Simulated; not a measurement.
`CC[O][GeH]([CH3])[F]` + HCl → `[CH3][GeH]([F])[Cl]` + ethanol  (ligand exchange at a Ge–O bond)

Gas-phase electronic energies from the program, PBE0-D4/def2-TZVP geometries. CCSD(T)/CBS adds triple-zeta CCSD(T) − MP2 to the extrapolated MP2 energy (def2 sets, frozen cores). This one scheme is used for every species. Functionals use def2-TZVPP. For Ge outer-core shells are correlated without core-valence functions, which leaves a few kJ/mol of doubt a bond. Scalar relativity is left out up to krypton. One conformer a species, not always the lowest.

CCSD(T)/CBS gives -30.7 kJ/mol.

Task: Another level gave -38.3 kJ/mol. Which?
A. PBE/def2-TZVPP
B. r2SCAN/def2-TZVPP
C. B2PLYP/def2-TZVPP
D. MP2/def2-TZVPP

Result: B. r2SCAN -38.3, MP2/def2-TZVPP -29.7, PBE -42.3, B2PLYP -34.3 kJ/mol.

Largest T1 diagnostic among the species: 0.011.

In def2-TZVPP, CCSD(T) changes the Hartree–Fock value by +11.9 kJ/mol (the triples alone add +1.2 kJ/mol) and MP2 changes it by +10.3 kJ/mol. The D4 term adds +4.1 kJ/mol with B3LYP and +2.6 kJ/mol with PBE0; it sums over pairs of atoms, weighted by their polarisabilities, and B3LYP, whose exchange is more repulsive, gets the larger term.

B3LYP here is the variant with VWN-RPA as its local correlation; programs differ in this.

CCSD(T)/CBS has its own doubt, a few kJ/mol and more with outer-core shells, so smaller differences from it don't rank the levels.

Wall-clock times of runs on species here (2 to 15 atoms): PBE0-D4/def2-TZVPP single point (4 runs), 0.2 to 3.5 s each on 2 to 4 threads, plus one NVIDIA H100 GPU for one of the runs; PBE0-D4/def2-TZVP vibrational analysis (3 runs), 1.5 to 97 s each on 2 to 4 threads. The processor was AMD EPYC 7R13 (where recorded). Some hosts and some GPUs were shared, and the program was a development build.
